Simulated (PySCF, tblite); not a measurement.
Isomers of C4H16N2Si2, one GFN2-xTB conformer each. Single-point energies are computed at PBE0/pcSseg-1 (PySCF, gas phase, no added dispersion term), electronic only.

Question: Rank them by PBE0/pcSseg-1 energy, lowest first (kJ/mol).
A. `[CH3:1][CH2:2][NH:3][SiH2:4][C@H:5]([CH3:6])[NH:7][SiH3:8]` with C1–C2–N3–Si4 83°, C2–N3–Si4–C5 177°, N3–Si4–C5–C6 66°, Si4–C5–N7–Si8 -95°
B. `[CH3:1][N:2]([CH3:3])[SiH:4]([SiH3:5])[N:6]([CH3:7])[CH3:8]` with C1–N2–Si4–Si5 171°, N2–Si4–N6–C7 -161°
C. `[CH3:1][N:2]([CH3:3])[Si@@H:4]([CH3:5])[N:6]([CH3:7])[SiH3:8]` with C1–N2–Si4–C5 -169°, N2–Si4–N6–C7 -57°
D. `[CH3:1][C:2]([CH3:3])([CH3:4])[NH:5][SiH2:6][SiH2:7][NH2:8]` with C2–N5–Si6–Si7 -169°, N5–Si6–Si7–N8 -159°, Si6–Si7–N8–H -46° and 177°

Answer: C (0.0), D (37.2), A (84.2), B (109.2).

As drawn, the lowest has an Si–C bond, which the highest lacks; the highest has an Si–Si bond, which the lowest lacks. GFN2-xTB itself gives, in the same order: 0.0, 57.3, 47.7, 82.6. Both levels put the same isomer lowest; measured from each level's own lowest isomer, the values differ by up to 36.5 kJ/mol (CCN[SiH2][C@H](C)N[SiH3]: 47.7 against 84.2).

Question: Which frontier levels, dipoles and rotational constants go with these structures?

Answer: 
```json
{"SMILES": "CN(C)[Si@@H](C)N(C)[SiH3]", "HOMO (eV, PBE0/pcSseg-1)": "-6.26", "LUMO (eV)": "0.78", "dipole (D)": "1.17", "A, B, C (MHz)": "2100, 896.6, 771.1"}
{"SMILES": "CC(C)(C)N[SiH2][SiH2]N", "HOMO (eV, PBE0/pcSseg-1)": "-6.56", "LUMO (eV)": "-0.33", "dipole (D)": "0.78", "A, B, C (MHz)": "3201, 573.1, 552.4"}
{"SMILES": "CCN[SiH2][C@H](C)N[SiH3]", "HOMO (eV, PBE0/pcSseg-1)": "-6.33", "LUMO (eV)": "0.68", "dipole (D)": "1.93", "A, B, C (MHz)": "2463, 617.8, 555.4"}
{"SMILES": "CN(C)[SiH]([SiH3])N(C)C", "HOMO (eV, PBE0/pcSseg-1)": "-6.22", "LUMO (eV)": "0.25", "dipole (D)": "1.00", "A, B, C (MHz)": "1414, 1233, 783.1"}
```

Question: What happens when harmonic zero-point energies from GFN2-xTB frequencies are added?

Answer: 
```tsv
SMILES	ZPE (kJ/mol)	electronic (kJ/mol)	with ZPE (kJ/mol)
CN(C)[Si@@H](C)N(C)[SiH3]	509.0	0.0	0.0
CC(C)(C)N[SiH2][SiH2]N	510.8	37.2	39.0
CCN[SiH2][C@H](C)N[SiH3]	507.4	84.2	82.6
CN(C)[SiH]([SiH3])N(C)C	509.9	109.2	110.1
```

The zero-point energies span 3.4 kJ/mol. The order is unchanged.

Wall-clock times with 24 atoms in the input: PBE0/pcSseg-1 NMR shielding in PySCF (4 runs), 84 s to 2.6 min each. They ran on one thread of Arm Neoverse N1 or Intel Xeon at 2.5 GHz. Each time covers all that its run computed. The hosts were shared with other jobs, which can slow a run.
